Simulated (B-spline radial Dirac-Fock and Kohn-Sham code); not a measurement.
# Bk⁴⁺ 5d3/2: cross section and angular parameters

System: berkelium as Bk⁴⁺, configuration 1s2 2s2 2p6 3s2 3p6 3d10 4s2 4p6 4d10 4f14 5s2 5p6 5d10 5f7 6s2 6p6; threshold 186.2 eV (orbital energy of the model). Calculated with an atomic code on a B-spline grid, using Dirac-Hartree-Slater photoionisation with a Latter tail; cross sections with all multipoles, angular parameters from the dipole term and its interference with E2.

Input of the calculation (task.json; shells as n, l, electrons):

```json
{"items": [{
  "Z": 97,
  "q": 4,
  "cfg": [[1, 0, 2], [2, 0, 2], [2, 1, 6], [3, 0, 2], [3, 1, 6], [3, 2, 10], [4, 0, 2], [4, 1, 6], [4, 2, 10], [4, 3, 14], [5, 0, 2], [5, 1, 6], [5, 2, 10], [5, 3, 7], [6, 0, 2], [6, 1, 6]],
  "A": 247,
  "rrms": 5.8153,
  "do": "xps",
  "hv": [80, 85.0, 117.0, 149.0, 150, 235.0, 286.0, 347.0, 400, 439.0, 467.0, 598.0, 771.0, 800, 1000, 1040.0, 1560.0, 3760.0, 4330.0, 5414.7, 6000, 6730.0, 7160.0, 8220.0, 8790.0, 9560.0, 12000, 12400.0, 12600.0]
}]}
```

Launch: `python xray2_run.py task.json out`

```tsv
hν (eV)	σ (kb)	β	γ	δ
235	247	1.460	-0.602	0.095
286	119	0.539	0.370	-0.031
347	90.6	-0.655	0.259	-0.052
400	89.3	-0.865	-0.051	0.028
439	90.4	-0.791	-0.134	0.070
467	91.2	-0.696	-0.140	0.088
598	90.4	-0.217	0.016	0.101
771	80.4	0.222	0.185	0.069
800	78.4	0.277	0.200	0.063
1000	64.5	0.569	0.232	0.032
1040	62.0	0.614	0.229	0.028
1560	36.8	0.983	0.104	0.000
3760	7.40	1.386	0.016	0.031
4330	?	?	?	?
5414.7	3.22	1.444	0.258	0.056
6000	2.51	1.451	0.358	0.064
6730	1.88	1.454	0.487	0.073
7160	1.61	1.454	0.563	0.078
8220	1.12	1.449	0.749	0.089
8790	0.933	1.444	0.846	0.095
9560	0.741	1.436	0.974	0.103
12000	0.389	1.404	1.347	0.128
12400	0.354	1.399	1.404	0.132
12600	0.338	1.396	1.432	0.133
```

**Question.** Give the values at 4330 eV.

**Answer.** σ = 5.42 kb, β = 1.415, γ = 0.088, δ = 0.040.
